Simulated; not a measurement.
A set of 12 reactions (hydrogenolysis), with CCSD(T)/CBS values in kJ/mol:

```tsv
reaction	ΔE
`N[SiH]1N=C1F` + H₂ → `N[SiH]1C=N1` + H–F	-57.9
`N[SiH2]B[CH2][AlH2]` + H₂ → `B[CH2][AlH2]` + `N[SiH3]`	-4.1
`[SiH3][SiH]1CS1` + H₂ → `C1[SiH2]S1` + SiH₄	-11.1
`C[C]1=[C](F)[SnH2]1` + H₂ → `F[C]1=[CH][SnH2]1` + CH₄	-51.3
`CC(C)C(N)=O` + H₂ → `NC=O` + `CCC`	-28.7
`O=[CH][GeH2][SiH3]` + H₂ → `O=[CH][GeH3]` + SiH₄	1.1
`C[O][Mg][OH]` + H₂ → `[OH][MgH]` + CH₃OH	96.6
`N=C(Br)I` + H₂ → `N=CBr` + HI	-58.3
`[CH3][Sn]([OH])([OH])[F]` + H₂ → `[CH3][SnH]([OH])[OH]` + H–F	54.5
`O[B](F)[GeH3]` + H₂ → `O[BH][GeH3]` + H–F	127.1
`CBCBO` + H₂ → `BO` + `CBC`	-0.2
`[SH][Ge]([SH])([Cl])[Cl]` + H₂ → `[SH][GeH]([Cl])[Cl]` + H₂S	31.1
```

Calculated with an electronic-structure code (gas phase, PBE0-D4/def2-TZVP geometries, no zero-point term in ΔE). CCSD(T)/CBS is the MP2 limit (def2-TZVPP, def2-QZVPP) plus CCSD(T) − MP2 in def2-TZVPP, frozen cores. This one scheme is used for every species. Functionals use def2-TZVPP. B3LYP here is the variant with VWN-RPA as its local correlation; programs differ in this. def2 core potentials past Kr. For Br, Ge, I, Mg, Sn outer-core shells are correlated without core-valence functions, which leaves a few kJ/mol of doubt a bond. Scalar relativity is left out up to krypton. Each species was taken in one conformer, which may not be the lowest. Close contacts that the SMILES don't draw, and that count in the energies: H···Al 1.86 Å in `N[SiH2]B[CH2][AlH2]`.

Give the mean, mean absolute and largest difference (level minus CCSD(T)/CBS, kJ/mol) for: PBE-D4, r2SCAN-D4, B3LYP-D4, ωB97X-V, B2PLYP, PBE, PBE0, B3LYP, HF/def2-TZVPP, MP2/def2-TZVPP, HF/def2-QZVPP, MP2/def2-QZVPP, HF/CBS(def2), CCSD/CBS(def2). (An estimate is asked.)

The calculation gave: 
| level | mean | mean absolute | largest |
| --- | --- | --- | --- |
| PBE-D4 | 8.2 | 10.8 | 27.0 |
| r2SCAN-D4 | 7.4 | 7.6 | 23.7 |
| B3LYP-D4 | 0.8 | 4.7 | 16.7 |
| ωB97X-V | -1.5 | 6.2 | 17.2 |
| B2PLYP | -4.1 | 7.7 | -17.3 |
| PBE | 2.6 | 7.5 | 22.7 |
| PBE0 | -3.1 | 6.5 | -15.8 |
| B3LYP | -8.2 | 12.1 | -24.4 |
| HF/def2-TZVPP | -26.1 | 26.6 | -72.6 |
| MP2/def2-TZVPP | 3.2 | 4.2 | 9.2 |
| HF/def2-QZVPP | -25.9 | 26.4 | -73.1 |
| MP2/def2-QZVPP | 4.6 | 4.7 | 12.6 |
| HF/CBS(def2) | -25.8 | 26.4 | -73.1 |
| CCSD/CBS(def2) | -5.6 | 5.6 | -12.3 |

The largest T1 diagnostic in the set is 0.016, for `NC=O` (customary mark 0.02).

CCSD(T)/CBS is a level of theory with its own doubt, and the functionals carry their triple-zeta basis error, so these figures describe this set and don't rank the functionals.

Wall times of runs on species here (2 to 15 atoms): PBE-D4/def2-TZVPP single point (34 runs), 0.1 to 4.1 s each on 2 to 4 threads, plus one NVIDIA H100 GPU for one of the runs; r2SCAN-D4/def2-TZVPP single point (34 runs), 0.2 to 7.5 s each on 2 to 4 threads, plus one NVIDIA H100 GPU for one of the runs; MP2/def2-QZVPP single point (21 runs), 4.6 to 36 s each on 2 to 4 threads, plus one NVIDIA H100 GPU for one of the runs; PBE0-D4/def2-TZVP vibrational analysis (30 runs), 0.15 s to 2.8 min each on 2 to 4 threads, plus one NVIDIA H100 GPU for 2 of the runs. They ran on various AMD EPYC, Arm Neoverse and Intel Xeon processors (where recorded). Some hosts and some GPUs were shared with other jobs. The program was a development build.
